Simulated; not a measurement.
Someone proposes this structure and relaxes it. NbF3Cl, start shape: trigonal monopyramidal, Cl at the apex.

```xyz
5

Nb     0.0000     0.0000    -0.5447
Cl     0.0000     0.0000     2.1788
F      2.2628     0.0000    -0.5447
F     -1.1314     1.9596    -0.5447
F     -1.1314    -1.9596    -0.5447
```
Charge 0, spin multiplicity 2.

Task: Describe the outcome of relaxing it with PBE0-D3(BJ)/def2-TZVP with def2 ECPs, unrestricted.

Result: After 8 energy evaluations the energy has fallen by 138.7 kcal/mol and the intended bonds are there, in a shape that is four-coordinate with largest angles of 119° and 119°. The end point (Cs): first-order saddle, 154i cm⁻¹. The lowest imaginary mode moves mainly F5, F3, F4.
Followed downhill from there, the structure relaxes by a further 1.86 kcal/mol and now the bonds are those of the previous point, in a shape that is four-coordinate with largest angles of 130° and 123° (now against before: individual F–Nb–F angles differing by up to 18°). The end point (Cs): minimum.

Final geometry:
```xyz
5

Nb    -0.0083    -0.0138    -0.1001
Cl     0.0686    -0.2019     2.1697
F      1.7685     0.2893    -0.5292
F     -0.8282     1.4112    -0.9673
F     -1.1333    -1.4080    -0.5729
```

At the end point <S²> = 0.75. Spin–orbit coupling is left out, which matters for heavy atoms. The multiplicity was held at 2; other spin states were not compared, and one may lie lower. Bonds are judged by distance (1.2 times the sum of covalent radii, 1.32 for bridging hydrogen, 1.5 where pieces are held stiffly; atoms across a flat four-ring of two O, N, S or halogen bridges, and doubly bridged s-block atoms, are not joined).
